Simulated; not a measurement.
Consider the ligand exchange at the Si–C bond: `C=C([SiH3])CC` + `[CH3][AlH][SiH2]S` → `[CH3][AlH][SiH2]S[SiH3]` + `C=CCC`.

Gas-phase electronic energies from the program, PBE0-D4/def2-TZVP geometries. CCSD(T)/CBS adds triple-zeta CCSD(T) − MP2 to the extrapolated MP2 energy (def2 sets, frozen cores). One conformer a species, not always the lowest. Close contacts that the SMILES don't draw, and that count in the energies: H···Al 1.98 Å in `[CH3][AlH][SiH2]S[SiH3]`.

```
                  species  HF/CBS(def2) energy (Eh)
          `C=C([SiH3])CC`                -446.29128
      `[CH3][AlH][SiH2]S`                -970.42725
`[CH3][AlH][SiH2]S[SiH3]`               -1260.56600
                  `C=CCC`                -156.17678
```

(1) Work out ΔE.

Largest T1 diagnostic among the species: 0.012.

Results:

(1) ΔE = (-1260.56600) + (-156.17678) − (-446.29128) − (-970.42725) = -0.02425 Eh = -15.2 kcal/mol. CCSD(T)/CBS gives -20.1 kcal/mol.

The D4 term adds −1.6 kcal/mol with B3LYP and −0.8 kcal/mol with PBE0; it sums over pairs of atoms, weighted by their polarisabilities, and B3LYP, whose exchange is more repulsive, gets the larger term. In def2-TZVPP, CCSD(T) changes the Hartree–Fock value by −4.0 kcal/mol (the triples alone add −0.9 kcal/mol) and MP2 changes it by −5.1 kcal/mol.

B3LYP here is the variant with VWN-RPA as its local correlation; programs differ in this.

Wall times of runs on species here (11 to 15 atoms): PBE0-D4/def2-TZVPP single point (4 runs), 1.9 to 5 s each; PBE0-D4/def2-TZVP relaxation (4 runs), 19 to 85 s each; PBE0-D4/def2-TZVP vibrational analysis (3 runs), 1.8 to 3.8 min each; CCSD(T)/def2-TZVPP single point (4 runs), 89 s to 14 min each. They ran on 2 to 4 threads of various Arm Neoverse and Intel Xeon processors (where recorded). Some hosts were shared, and the program was a development build.
